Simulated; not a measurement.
Energy profile

The step: CH₃Cl₂Ga ([CH3][Ga]([Cl])[Cl]) + H₂ → GaHCl₂ ([Cl][GaH][Cl]) + CH₄; bonds formed: Ga1–H6, C2–H5; bonds broken: Ga1–C2, H5–H6 (atoms numbered as in the saddle structure below).

```
9
angstrom
Ga 0.0431 -1.0210 0.2965
C 0.2503 1.0207 -0.2959
Cl 0.6163 -2.3645 -1.2537
Cl 0.6136 -1.3240 2.3260
H -0.9974 0.2176 -0.0647
H -1.6534 -0.6365 0.1830
H 0.8433 0.9303 -1.2070
H -0.5494 1.7419 -0.5110
H 0.8337 1.4356 0.5268
```

Electronic energies by CCSD(T) at an estimated basis limit (MP2 extrapolated from triple and quadruple zeta, plus CCSD(T) − MP2 in triple zeta), on PBE0-D4/def2-TZVP structures; CH$_{5}$Cl$_{2}$Ga, singlet; no counterpoise correction. Program: an electronic-structure code. Basis: def2-TZVPP and def2-QZVPP. Cores are frozen in the correlated methods. Filled d shells of the heavier atoms are correlated. The def2 sets are not built for correlating such inner shells, so the correlated values are less sure here. Extrapolation: Hartree–Fock as exp(−7.88 √X), correlation as X^−2.97.

(1) Give the profile in eV, counted from the separated reactants. (An estimate is asked for; the value comes from the calculation.)

T1 diagnostic: at most 0.012.

## Answers

(1) By the calculation:
| point | eV |
| --- | --- |
| separated: CH$_{3}$Cl$_{2}$Ga (linked as [CH3][Ga]([Cl])[Cl]; Ga1, C2, Cl3, Cl4, H7, H8, H9; singlet) + H$_{2}$ (H5, H6; singlet) | 0.000 |
| start structure | -0.061 |
| saddle | 1.913 |
| end structure | -0.311 |
| separated: GaHCl$_{2}$ (linked as [Cl][GaH][Cl]; Ga1, Cl3, Cl4, H6; singlet) + CH$_{4}$ (C2, H5, H7, H8, H9; singlet) | -0.196 |

For scale, one of the runs: CCSD(T)/def2-TZVPP, 233 basis functions, launched by `dft run in.yaml --threads 8 --pin off --events-out ev --progress --plain --max-ram 19148MiB`. Hardware: 8 CPU threads of an Intel Xeon Platinum 8488C, shared host. Wall time 40 s; peak host memory 3.9 GiB.
